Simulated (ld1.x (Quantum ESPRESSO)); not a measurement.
## PBE RRKJ dataset for Br (Z = 35), scalar-relativistic all-electron reference.

```json
{
  "Element": "bromine (Br)",
  "Generator": "ld1.x (Quantum ESPRESSO) 7.5",
  "Type": "norm-conserving RRKJ (Kleinman–Bylander form)",
  "Functional": "PBE",
  "Relativity": "scalar-relativistic",
  "Frozen core": "[Ar] 3d10",
  "Valence charge": "7",
  "Reference configuration": "4s2 4p4 (charge +1)",
  "Partial waves": "4s (bound): rc 1.15 bohr; 4p (bound): rc 1.30 bohr; 4d channel at 0.05 Ry: rc 1.05 bohr",
  "Local potential": "all-electron potential smoothed inside 1.20 bohr (lloc = -2)",
  "Core correction": "none"
}
```

Problem. Does this generation succeed?

Solution. No. ld1.x (Quantum ESPRESSO) 7.5 stopped with "compute_chi: n is too large": the Bessel-function wave could not be built (negative determinant in compute_phi), and the routine for χ then failed on it.

Run time: the run behind this lasted 0.12 s of wall time on one thread (processor not recorded).
